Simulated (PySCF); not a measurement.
Harmonic spectrum computed at PBE0 in the def2-TZVPD basis family (core potentials from Rb on, PySCF, no spin–orbit coupling):

| symmetry | ω (cm⁻¹) | IR (km/mol) |
| --- | --- | --- |
| a1 | 133 | 8.0 |
| b2 | 381 | 157 |
| a1 | 398 | 17.8 |

Task: Which molecule gave it? In each, all ligands are bound to the one heavy central atom.
A. TlS₂⁻ (singlet)
B. SbS₂⁻ (singlet)
C. AtS₂⁻ (singlet)
D. BiS₂⁻ (singlet)

Result: D. It has C2v symmetry with Bi–S 2.373 Å (×2).

Cost: 4 timed runs behind this (inputs of 3 atoms) needed 20 s to 1.7 min of wall time each, on 2 to 4 threads (processor not recorded).
